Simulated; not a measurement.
Reaction (redistribution): `C[O][In]([OH])[F]` + `CC(N)[SeH]` → `C[O][In]([NH2])[F]` + `CC(O)[SeH]`

Gas-phase electronic energies from the program, PBE0-D4/def2-TZVP geometries. CCSD(T)/CBS is the MP2 limit (def2-TZVPP, def2-QZVPP) plus CCSD(T) − MP2 in def2-TZVPP, frozen cores. Functionals use def2-TZVPP. Elements past krypton have def2 core potentials. For In, Se outer-core shells are correlated without core-valence functions, which leaves a few kJ/mol of doubt a bond. Scalar relativity is left out up to krypton. One conformer a species, not always the lowest.

```
          level  ΔE (kJ/mol)
         PBE-D4         22.8
      r2SCAN-D4         21.7
        ωB97X-V         21.0
            PBE         21.8
         r2SCAN         21.5
CCSD/def2-TZVPP         20.9
   HF/CBS(def2)         22.9
  MP2/CBS(def2)         24.5
```

Problem. What does CCSD(T)/CBS give? (An estimate is asked.)

Solution. The program gave: +21.8 kJ/mol. The listed levels differ from it by 1.0, -0.1, -0.8, 0.0, -0.3, -0.9, 1.1, 2.7 kJ/mol.

Largest T1 diagnostic among the species: 0.017.

CCSD(T)/CBS has its own doubt, a few kJ/mol and more with outer-core shells, so smaller differences from it don't rank the levels.

Wall times of runs on species here (9 to 11 atoms): PBE-D4/def2-TZVPP single point (4 runs), 1.9 to 3.1 s each on 2 to 4 threads; CCSD(T)/def2-TZVPP single point (4 runs), 8.5 s to 4.3 min each on 2 to 4 threads, plus one NVIDIA H100 GPU for one of the runs. They ran on various AMD EPYC and Arm Neoverse processors. The hosts and some GPUs were shared, and the program was a development build.
